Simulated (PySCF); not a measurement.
PySCF was given this input:
```python
from pyscf import gto, scf, dft

mol = gto.Mole()
mol.atom = '''
    O     2.023648   -0.101964   -0.022196
    C     0.841292   -0.042389   -0.009227
    O     0.025280   -1.109066    0.060159
    C    -1.329230   -0.704059    0.056644
    C    -1.252658    0.834151   -0.028325
    O     0.135297    1.100975   -0.061921
    H    -1.804684   -1.055102    0.976343
    H    -1.829133   -1.152343   -0.806069
    H    -1.710429    1.232215   -0.937789
    H    -1.685980    1.329456    0.844623
'''
mol.basis = 'def2-sv(p)'
mol.charge = 0
mol.spin = 0
mol.verbose = 4
mol.symmetry = True
mol.build()

mf = dft.RKS(mol)
mf.xc = 'pbe'
mf = mf.density_fit(auxbasis='def2-universal-jkfit')
mf.kernel()
mf.analyze()
```

Task: What total energy does DF-PBE/def2-SV(P) (PySCF) give?

Result: -341.7631 Eh

Task: Give the nuclear repulsion energy at the level DF-PBE/def2-SV(P).

Result: 247.4816 Eh

Task: Predict the number of basis functions from DF-PBE/def2-SV(P).

Result: 92

Task: What HOMO energy does DF-PBE/def2-SV(P) give?

Result: -6.65 eV

Task: What is the computed dipole moment (DF-PBE/def2-SV(P))?

Result: 5.07 D

Task: Predict the HOMO-LUMO gap from DF-PBE/def2-SV(P).

Result: 6.86 eV
